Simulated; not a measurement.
Reactions of ClF2GeH3Si, SMILES `[F][Ge]([F])([SiH3])[Cl]`.

Gas-phase electronic energies from the program, PBE0-D4/def2-TZVP geometries. CCSD(T)/CBS adds triple-zeta CCSD(T) − MP2 to the extrapolated MP2 energy (def2 sets, frozen cores). This one scheme is used for every species. Double bonds are as drawn, so ΔE can hold a change between cis and trans. Functionals use def2-TZVPP. def2 core potentials past Kr. For Ge, I, Se outer-core shells are correlated without core-valence functions, which leaves a few kJ/mol of doubt a bond. Scalar relativity is left out up to krypton. One conformer a species, not always the lowest.

```json
{"reaction": "`[F][Ge]([F])([SiH3])[Cl]` + NH₃ → `[NH2][Ge]([F])([F])[Cl]` + SiH₄", "ωB97X-V (kJ/mol)": "0", "MP2/CBS(def2) (kJ/mol)": "0", "CCSD(T)/CBS(def2) (kJ/mol)": "3"}
{"reaction": "`[F][Ge]([F])([SiH3])[Cl]` + `CC[SiH2]C#N` → `N#[C][Ge]([F])([F])[Cl]` + `CC[SiH2][SiH3]`", "ωB97X-V (kJ/mol)": "80", "MP2/CBS(def2) (kJ/mol)": "86", "CCSD(T)/CBS(def2) (kJ/mol)": "82"}
{"reaction": "`[F][Ge]([F])([SiH3])[Cl]` + `O[Si]F` → `F[Si]O[SiH3]` + `[F][GeH]([F])[Cl]`", "ωB97X-V (kJ/mol)": "-70", "MP2/CBS(def2) (kJ/mol)": "-76", "CCSD(T)/CBS(def2) (kJ/mol)": "-71"}
{"reaction": "`[F][Ge]([F])([SiH3])[Cl]` + `NC[SeH]` → `NC[Se][SiH3]` + `[F][GeH]([F])[Cl]`", "ωB97X-V (kJ/mol)": "-42", "MP2/CBS(def2) (kJ/mol)": "-53", "CCSD(T)/CBS(def2) (kJ/mol)": "-44"}
{"reaction": "`[F][Ge]([F])([SiH3])[Cl]` + `C/C=C/I` → `[SiH3]/C=C/I` + `[CH3][Ge]([F])([F])[Cl]`", "ωB97X-V (kJ/mol)": "-19", "MP2/CBS(def2) (kJ/mol)": "-31", "CCSD(T)/CBS(def2) (kJ/mol)": "-25"}
```

Largest T1 diagnostic: 0.015, for `O[Si]F`.

Wall-clock times of runs on species here (4 to 14 atoms): PBE0-D4/def2-TZVPP single point (15 runs), 0.45 to 7.5 s each; wB97X-V/def2-TZVPP single point (15 runs), 1.9 to 9 s each; CCSD(T)/def2-TZVPP single point (15 runs), 1 s to 3.2 min each; PBE0-D4/def2-TZVP vibrational analysis (14 runs), 7.5 s to 3.1 min each. They ran on 2 to 4 threads of various AMD EPYC, Arm Neoverse and Intel Xeon processors (where recorded). Some hosts were shared with other jobs. The program was a development build.
